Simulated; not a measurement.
`O=CS[SiH2]O` + `NBN` → `NBNC=O` + `O[SiH2]S`  (substitution at a C–S bond)

Gas-phase electronic energies from the program, PBE0-D4/def2-TZVP geometries. CCSD(T)/CBS is the MP2 limit (def2-TZVPP, def2-QZVPP) plus CCSD(T) − MP2 in def2-TZVPP, frozen cores. DFT in def2-TZVPP. B3LYP here is the variant with VWN-RPA as its local correlation; programs differ in this. Each species was taken in one conformer, which may not be the lowest.

```json
{"level": "PBE0-D4", "ΔE (kJ/mol)": "-18.9", "difference from CCSD(T)/CBS": "-2.8"}
{"level": "B3LYP-D4", "ΔE (kJ/mol)": "-17.1", "difference from CCSD(T)/CBS": "-1.0"}
{"level": "ωB97X-V", "ΔE (kJ/mol)": "-22.2", "difference from CCSD(T)/CBS": "-6.1"}
{"level": "ωB97M-V", "ΔE (kJ/mol)": "-18.6", "difference from CCSD(T)/CBS": "-2.5"}
{"level": "PBE", "ΔE (kJ/mol)": "-14.8", "difference from CCSD(T)/CBS": "1.3"}
{"level": "PBE0", "ΔE (kJ/mol)": "-21.4", "difference from CCSD(T)/CBS": "-5.3"}
{"level": "B3LYP", "ΔE (kJ/mol)": "-22.3", "difference from CCSD(T)/CBS": "-6.2"}
{"level": "HF/def2-TZVPP", "ΔE (kJ/mol)": "-41.5", "difference from CCSD(T)/CBS": "-25.4"}
{"level": "SCS-MP2/def2-TZVPP", "ΔE (kJ/mol)": "-19.7", "difference from CCSD(T)/CBS": "-3.6"}
{"level": "CCSD/def2-TZVPP", "ΔE (kJ/mol)": "-24.4", "difference from CCSD(T)/CBS": "-8.3"}
{"level": "CCSD(T)/def2-TZVPP", "ΔE (kJ/mol)": "-19.3", "difference from CCSD(T)/CBS": "-3.2"}
{"level": "HF/def2-QZVPP", "ΔE (kJ/mol)": "-41.3", "difference from CCSD(T)/CBS": "-25.2"}
{"level": "MP2/def2-QZVPP", "ΔE (kJ/mol)": "-14.2", "difference from CCSD(T)/CBS": "1.9"}
{"level": "SCS-MP2/def2-QZVPP", "ΔE (kJ/mol)": "-18.1", "difference from CCSD(T)/CBS": "-2.0"}
{"level": "MP2/CBS(def2)", "ΔE (kJ/mol)": "-12.9", "difference from CCSD(T)/CBS": "3.2"}
{"level": "CCSD/CBS(def2)", "ΔE (kJ/mol)": "-21.3", "difference from CCSD(T)/CBS": "-5.2"}
{"level": "CCSD(T)/CBS", "ΔE (kJ/mol)": "-16.1", "difference from CCSD(T)/CBS": "0"}
```

Largest T1 diagnostic among the species: 0.016.

The D4 term adds +5.2 kJ/mol with B3LYP and +2.6 kJ/mol with PBE0; it sums over pairs of atoms, weighted by their polarisabilities, and B3LYP, whose exchange is more repulsive, gets the larger term. From PBE to PBE0 (25 % exact exchange), in def2-TZVPP and without D4, ΔE moves by −6.6 kJ/mol.

CCSD(T)/CBS has its own doubt, a few kJ/mol and more with outer-core shells, so smaller differences from it don't rank the levels.

Wall-clock times of runs on species here (7 to 10 atoms): PBE0-D4/def2-TZVPP single point (4 runs), 2.4 to 5.5 s each on 2 to 4 threads; wB97X-V/def2-TZVPP single point (4 runs), 6 to 17 s each on 2 to 4 threads; B97M-V/def2-TZVPP single point (3 runs), 5 to 20 s each on 2 threads; MP2/def2-QZVPP single point (4 runs), 16 to 47 s each on 2 to 4 threads; PBE0-D4/def2-TZVP relaxation (4 runs), 13 to 58 s each on 2 to 4 threads; PBE0-D4/def2-TZVP vibrational analysis (3 runs), 71 s to 4.6 min each on 2 threads. They ran on AMD EPYC 7571 or Arm Neoverse N1 (where recorded). Some hosts were shared, so the times are rough. The program was a development build.
